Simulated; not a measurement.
Calculated with an electronic-structure code (gas phase, PBE0-D4/def2-TZVP geometries, no zero-point term in ΔE). CCSD(T)/CBS adds triple-zeta CCSD(T) − MP2 to the extrapolated MP2 energy (def2 sets, frozen cores). DFT in def2-TZVPP. B3LYP here is the variant with VWN-RPA as its local correlation; programs differ in this. Each species was taken in one conformer, which may not be the lowest.

Consider the formal exchange of groups at the Si–O bond: `CO[Si](O)(O)O[SiH3]` + `OC[SiH2]Cl` → `OC([SiH3])[SiH2]Cl` + `CO[Si](O)(O)O`.

`CO[Si](O)(O)O[SiH3]`:

```xyz
15

C    -1.676    0.985    1.350
O    -1.186    1.303    0.066
Si   -0.207    0.341   -0.806
O    -0.910   -1.028   -1.345
O     0.266    1.211   -2.098
O     1.015   -0.143    0.140
Si    2.071   -1.378    0.361
H    -2.325    0.103    1.320
H    -2.258    1.834    1.712
H    -0.857    0.794    2.050
H    -1.490   -0.951   -2.103
H     0.364    2.155   -1.968
H     3.217   -0.855    1.146
H     2.559   -1.896   -0.942
H     1.418   -2.476    1.118
```

`OC[SiH2]Cl`:

Cartesian coordinates in Å:
```
O 0.617 -0.610 -1.518
C 0.185 0.498 -0.749
Si -0.585 -0.030 0.885
Cl 0.809 -1.245 1.807
H 1.207 -1.142 -0.975
H -0.568 1.024 -1.344
H 0.999 1.216 -0.570
H -0.854 1.127 1.775
H -1.810 -0.838 0.689
```

`OC([SiH3])[SiH2]Cl`:

```xyz
12

O    -1.352    1.121    0.000
C    -0.028    0.592    0.026
Si    0.238   -0.203    1.721
Si    0.255   -0.620   -1.381
Cl   -0.410    0.330   -3.094
H    -1.540    1.433   -0.893
H     0.727    1.390   -0.068
H     0.071    0.810    2.793
H    -0.725   -1.314    1.924
H     1.625   -0.743    1.757
H     1.691   -0.942   -1.554
H    -0.552   -1.853   -1.231
```

`CO[Si](O)(O)O`:

```xyz
12

C     0.158    1.658   -0.892
O    -0.500    0.416   -0.791
Si   -0.127   -0.711    0.320
O    -1.186   -1.904   -0.023
O     1.432   -1.188    0.248
O    -0.245   -0.161    1.853
H    -0.286    2.211   -1.721
H     1.228    1.531   -1.088
H     0.044    2.248    0.023
H    -1.133   -2.687    0.527
H     1.723   -1.567   -0.582
H    -1.107    0.153    2.126
```

| level | ΔE (eV) |
| --- | --- |
| B3LYP-D4 | 1.26 |
| PBE0 | 1.15 |
| CCSD(T)/def2-TZVPP | 1.23 |
| HF/def2-QZVPP | 1.57 |

Problem. What does CCSD(T)/CBS give? (An estimate is asked.)

Solution. The calculation gave: +1.22 eV. The listed levels differ from it by 0.04, -0.07, 0.01, 0.35 eV.

Largest T1 diagnostic among the species: 0.011.

In def2-TZVPP, CCSD(T) changes the Hartree–Fock value by −0.31 eV (the triples alone add −0.05 eV) and MP2 changes it by −0.31 eV. From PBE to PBE0 (25 % exact exchange), in def2-TZVPP and without D4, ΔE moves by +0.08 eV.

CCSD(T)/CBS has its own doubt, a few kJ/mol and more with outer-core shells, so smaller differences from it don't rank the levels.

Wall-clock times of runs on species here (9 to 15 atoms): PBE0-D4/def2-TZVPP single point (4 runs), 3.3 to 4.6 s each on 2 to 4 threads, plus one NVIDIA H100 GPU for one of the runs; MP2/def2-QZVPP single point (4 runs), 4.8 to 31 s each on 2 to 4 threads, plus one NVIDIA H100 GPU for one of the runs; PBE0-D4/def2-TZVP relaxation (4 runs), 25 s to 2.6 min each on 2 to 4 threads, plus one NVIDIA H100 GPU for one of the runs; PBE0-D4/def2-TZVP vibrational analysis (3 runs), 2.5 to 3.6 min each on 2 to 4 threads. They ran on various AMD EPYC and Arm Neoverse processors (where recorded). Some hosts and some GPUs were shared, and the program was a development build.
